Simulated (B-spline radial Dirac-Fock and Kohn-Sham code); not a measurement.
**Binding energies of Cf⁵³⁺**

System: californium as Cf⁵³⁺ in the configuration [Kr] 4d9; nuclear rms radius 5.8435 fm (A = 251).

Calculated with a radial atomic solver, using Dirac-Fock (average of configuration) total-energy differences with a finite nucleus, the Breit interaction including its frequency dependence, and self-energy and vacuum-polarisation corrections. Electron correlation is not included. Energies are counted from the vacuum level. Subshells whose hole state is unreliable or did not converge are left out.

All terms are in eV, carry their sign (relaxation lowers the binding energy) and add up to the binding energy; ⟨r⟩ is the mean radius of the orbital in the initial state.

```tsv
subshell	−ε (Koopmans)	relaxation	Breit	self-energy	vacuum polarisation	binding energy	⟨r⟩ (bohr)
K (1s)	138682.4	-77.09	-601.61	-443.84	122.12	137681.9	0.012
L1 (2s)	28931.0	-33.32	-78.94	-75.97	20.39	28763.2	0.051
L2 (2p1/2)	28027.1	-39.48	-129.64	-9.26	3.04	27851.8	0.041
L3 (2p3/2)	22755.6	-32.26	-66.46	-7.13	-0.57	22649.2	0.052
M1 (3s)	9494.3	-10.07	-17.23	-18.20	4.92	9453.7	0.132
M2 (3p1/2)	9087.6	-11.36	-27.98	-2.74	0.82	9046.4	0.124
M3 (3p3/2)	7817.0	-8.96	-13.91	-2.04	-0.17	7791.9	0.143
M4 (3d3/2)	7196.5	-11.46	-12.28	1.03	-0.20	7173.5	0.123
N1 (4s)	4228.7	-1.79	-5.41	-5.75	1.56	4217.3	0.272
N2 (4p1/2)	4040.2	-1.96	-8.57	-0.85	0.27	4029.1	0.267
N3 (4p3/2)	3635.1	-1.51	-4.13	-0.66	-0.06	3628.8	0.296
N4,5 (4d)	3299.9	-1.65	-2.80	0.18	-0.06	3295.5	0.292
```

For the deepest level, K (1s), the Breit terms make up -0.437 % of the binding energy, QED -0.234 % and orbital relaxation -0.056 %.

Spin-orbit splittings: 2p 5202.6 eV, 3p 1254.4 eV, 4p 400.3 eV.

Going to the tabulated ground configuration of the next ion removes an electron from N4,5 (4d), computed at 3295.5 eV. NIST lists 3261 ± 5 eV as the ionisation energy of this species (theoretical), -34.52 eV from the computed value. Where a p, d or f shell is open in either ion the computed value averages over both j values and all terms, while the table refers to the lowest levels; that difference holds spin-orbit splitting (largest in heavy or highly charged ions), term energies where several electrons share open shells, and correlation, and it can reach 10 % or more.
